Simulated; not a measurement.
Reactions of `[CH3][Y]([Cl])[Cl]`.

Program: an electronic-structure code. Geometries: PBE0-D4/def2-TZVP. ΔE: electronic, gas phase. CCSD(T)/CBS adds triple-zeta CCSD(T) − MP2 to the extrapolated MP2 energy (def2 sets, frozen cores). This one scheme is used for every species. DFT in def2-TZVPP. Elements past krypton have def2 core potentials. For Y outer-core shells are correlated without core-valence functions, which leaves a few kJ/mol of doubt a bond. Each species was taken in one conformer, which may not be the lowest.

```tsv
reaction	r2SCAN-D4 (eV)	HF/CBS(def2) (eV)	CCSD/CBS(def2) (eV)	CCSD(T)/CBS(def2) (eV)
`[CH3][Y]([Cl])[Cl]` + CH₄ → `[CH3][Y]([CH3])[Cl]` + HCl	2.74	3.01	2.75	2.73
`[CH3][Y]([Cl])[Cl]` + H–F → `[F][Y]([Cl])[Cl]` + CH₄	-2.74	-2.82	-2.63	-2.62
`[CH3][Y]([Cl])[Cl]` + H–F → `[CH3][Y]([F])[Cl]` + HCl	-0.04	0.09	0.05	0.04
`[CH3][Y]([Cl])[Cl]` + HCl → `[Cl][Y]([Cl])[Cl]` + CH₄	-2.67	-2.84	-2.64	-2.63
`[CH3][Y]([Cl])[Cl]` + H₂O → `[OH][Y]([Cl])[Cl]` + CH₄	-2.21	-2.28	-2.15	-2.15
`[CH3][Y]([Cl])[Cl]` + NH₃ → `[NH2][Y]([Cl])[Cl]` + CH₄	-1.42	-1.43	-1.37	-1.38
```

Largest T1 diagnostic: 0.013, for `[CH3][Y]([F])[Cl]`.

Wall times of runs on species here (2 to 10 atoms): PBE0-D4/def2-TZVPP single point (12 runs), 0.15 to 5.5 s each; PBE0-D4/def2-TZVP vibrational analysis (11 runs), 0.8 to 95 s each. They ran on 2 to 4 threads of various AMD EPYC, Arm Neoverse and Intel Xeon processors (where recorded). Some hosts were shared, and the program was a development build.
